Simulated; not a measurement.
Reactions of CH₅MgNS, SMILES `C[S][Mg][NH2]`.

Computed with an electronic-structure code on PBE0-D4/def2-TZVP structures; ΔE is electronic, products minus reactants. CBS: MP2 limit from def2 TZ/QZ plus the TZ coupled-cluster correction, frozen cores. This one scheme is used for every species. Functionals use def2-TZVPP. For Br, Ge, Mg outer-core shells are correlated without core-valence functions, which leaves a few kJ/mol of doubt a bond. Scalar relativity is left out up to krypton. Each species was taken in one conformer, which may not be the lowest.

```csv
reaction,ωB97X-V (kJ/mol),r2SCAN-D4 (kJ/mol),MP2/CBS(def2) (kJ/mol),CCSD(T)/CBS(def2) (kJ/mol)
`C[S][Mg][NH2]` + `CSBS` → `C[S][Mg][S]C` + `NBS`,-91,-87,-85,-88
`C[S][Mg][NH2]` + HCl → `[NH2][Mg][Cl]` + CH₃SH,-92,-90,-87,-87
`C[S][Mg][NH2]` + `[CH3][GeH2][Br]` → `[NH2][Mg][Br]` + `C[S][GeH2][CH3]`,-57,-58,-58,-57
`C[S][Mg][NH2]` + H–F → `[NH2][Mg][F]` + CH₃SH,-71,-67,-62,-62
`C[S][Mg][NH2]` + `[OH][Mg][O][SiH3]` → `C[S][Mg][O][SiH3]` + `[NH2][Mg][OH]`,1,2,1,1
`C[S][Mg][NH2]` + ethane → `C[CH2][Mg][NH2]` + CH₃SH,150,154,151,148
`C[S][Mg][NH2]` + `C[S][Zn][Cl]` → `[NH2][Mg][Cl]` + `C[S][Zn][S]C`,-38,-42,-40,-36
`C[S][Mg][NH2]` + `C[CH2][Mg][NH2]` → `C[CH](C)[Mg][NH2]` + `[NH2][Mg][SH]`,-21,-21,-22,-22
`C[S][Mg][NH2]` + `[OH][GeH2][SH]` → `[NH2][Mg][SH]` + `C[S][GeH2][OH]`,-15,-16,-17,-16
`C[S][Mg][NH2]` + dimethylamine → `C[N](C)[Mg][NH2]` + CH₃SH,73,74,70,70
```

Largest T1 diagnostic: 0.013, for `CSBS`.

Wall times of runs on species here (2 to 14 atoms): PBE0-D4/def2-TZVPP single point (25 runs), 0.15 to 8.5 s each on 2 to 4 threads, plus one NVIDIA H100 GPU for one of the runs; PBE0-D4/def2-TZVP vibrational analysis (24 runs), 1.2 s to 3.9 min each on 2 to 4 threads, plus one NVIDIA H100 GPU for 2 of the runs. They ran on various AMD EPYC, Arm Neoverse and Intel Xeon processors (where recorded). Some hosts and some GPUs were shared with other jobs. The program was a development build.
